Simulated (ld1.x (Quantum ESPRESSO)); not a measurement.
Varying the TM potential for thallium (Tl)

Base potential:

| Quantity | Value |
| --- | --- |
| Element | thallium |
| Generator | ld1.x (Quantum ESPRESSO) 7.5 |
| Type | norm-conserving Troullier–Martins (Kleinman–Bylander form) |
| Functional | BLYP |
| Relativity | scalar-relativistic |
| Frozen core | [Kr] 4d10 4f14 |
| Valence charge | 21 |
| Reference configuration | 5s2 5p6 5d10 6s2 6p1 |
| Partial waves | 5p (bound): rc 1.35 bohr; 5d (bound): rc 1.50 bohr; 5s (bound): rc 0.90 bohr |
| Local potential | the s channel |
| Core correction | none |

Occupied shells without a wave of their own: 6p, 6s. They enter only through the test configuration that unscreens the potential.

All-electron outer shells of the reference configuration (BLYP, scalar-relativistic, ld1.x):

```tsv
shell	level (eV)	outermost node (bohr)	outermost maximum (bohr)
4d	-374.76	0.19	0.39
5s	-130.89	0.46	0.80
4f	-113.82	–	0.36
5p	-75.91	0.50	0.90
5d	-15.28	0.53	1.11
6s	-9.48	1.04	2.08
6p	-2.35	1.23	2.95
```

Cutoffs, loose and tight: the cutoffs (Ry, on a coarse ladder) from which the occupation-weighted sum of valence levels, in a spherical-Bessel basis at the reference potential, stays within 10 and 1 mRy of its value at 400 Ry. They do not see the model core or the augmentation charge, which bear on the density cutoff. Test errors are all-electron minus pseudo excitation energies from the reference, over the configurations 5s2 5p6 5d10 6s2 6p0; 5s2 5p6 5d10 6s1 6p0; 5s2 5p6 5d10 6s0 6p0; 5s2 5p6 5d9 6s2 6p2; 5s2 5p6 5d9 6s2 6p1; 5s2 5p5 5d10 6s2 6p1; 5s2 5p6 5d10 6s2 6p0.5. A dash means not determined; rows that change the core or the reference have their own tests. The largest error is taken over the tests solved by every variant that gives reliable tests at all: 5s2 5p6 5d10 6s0 6p0; 5s2 5p6 5d10 6s2 6p0; 5s2 5p6 5d10 6s2 6p0.5; 5s2 5p6 5d9 6s2 6p1; 5s2 5p6 5d9 6s2 6p2.

Cutoffs are not given where the Bessel-basis levels miss the radial ones by over 6 mRy, ghosts where they miss by over 20 mRy; a channel whose overlap is not positive is not tested.

| change | outcome | cutoff, loose | cutoff, tight | bound ghosts | largest test error (meV) |
| --- | --- | --- | --- | --- | --- |
| base | generated, misses its reference levels by 0.20 eV | 160 Ry | 300 Ry | none | -815 |
| local potential the d channel | failed: the pseudo-atom did not reach self-consistency | – | – | – | – |
| fully relativistic | generated, misses its reference levels by 0.48 eV | – | – | not determined | -1178 |

Question: What comes out with this change to the base: functional LDA (PZ)?

Answer: outcome: generated, misses its reference levels by 0.20 eV; cutoff, loose: 180 Ry; cutoff, tight: 300 Ry; bound ghosts: none; largest test error (meV): -826.

Time and hardware: 4 timed runs behind this (1 unconverged or failed) lasted 6 to 23 s of wall time each, on one thread (processor not recorded).
